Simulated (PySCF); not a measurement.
**Quadrupole couplings in Ag(PMe3)(OH), C3H10AgOP**

Cartesian coordinates in Å; atom numbers follow the order of the lines, from 1:
```xyz
16

Ag   -0.0158   -0.0062   -2.2730
P    -0.0341    0.0291    0.0430
C    -0.6383    1.5866    0.7884
C    -1.0707   -1.2478    0.8442
C     1.5994   -0.2078    0.8308
H    -0.6259    1.5397    1.8885
H    -1.6640    1.7790    0.4436
H    -0.0050    2.4195    0.4507
H    -2.1138   -1.1241    0.5192
H    -0.7329   -2.2432    0.5216
H    -1.0196   -1.1809    1.9422
H     2.0160   -1.1753    0.5152
H     2.2837    0.5823    0.4895
H     1.5262   -0.1815    1.9292
O    -0.0541    0.0450   -4.2575
H     0.5145   -0.6484   -4.6094
```

Calculated values (PySCF integrals, density fitting): field gradients with picture change, PBE0/pcSseg-1 (x2c-TZVPall-2c with s functions decontracted on Ag, pcSseg-1 with s functions decontracted on P), two-component X2C with spin–orbit coupling (screened-nuclear two-electron part), no solvent, Gaussian nuclear model, structure from PBE0-D3(BJ)/def2-SVP.

Quadrupole moments (barn): 17O -0.02558.

(1) Give Vzz, the asymmetry η and eQq/h.

(2) What do the heavy atoms' gradients become without picture change?

Results:

(1) 
| nucleus | atoms | Vzz (au) | η | eQq/h (MHz) |
| --- | --- | --- | --- | --- |
| 17O | O15 | 1.378 | 0.81 | -8.28 |

(2) 
```json
{"atoms": "Ag1", "with picture change": "-2.948", "without": "-3.493"}
```

Vzz in au. Without picture change the untransformed operator acts on decoupled orbitals, whose amplitude near the nucleus is too large.

Time and hardware: the PySCF run behind this (16 atoms in its input) took 6.2 min of wall time on one thread of Arm Neoverse V1, with a peak memory of 1.6 GiB. The host was shared, so the time is rough.
